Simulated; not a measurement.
Candidate structures and what became of them. C3H10Ge. Multiplicity 1 throughout.

Method: PBE0/def2-TZVP, restricted as run.

|  | start | first stationary point | final structure | point group | ΔE (kcal/mol) |
|---|---|---|---|---|---|
| A | [CH3][GeH]([CH3])[CH3] | minimum | same bonds | C3v | 0.0 |
| B | C[CH](C)[GeH3] | minimum | same bonds | Cs | 16.9 |
| C | CC[CH2][GeH3] | minimum | same bonds | C1 | 16.5 |
| D | C[CH2][GeH2][CH3] | minimum | same bonds | C1 | 9.4 |

ΔE is the electronic energy of the final structure above the lowest one found. Bonds are judged by distance (1.2 times the sum of covalent radii, 1.32 for bridging hydrogen, 1.5 where pieces are held stiffly; atoms across a flat four-ring of two O, N, S or halogen bridges, and doubly bridged s-block atoms, are not joined). A few starts can't show that the lowest structure is among them. Each isomer stands in the conformation that its start led to.
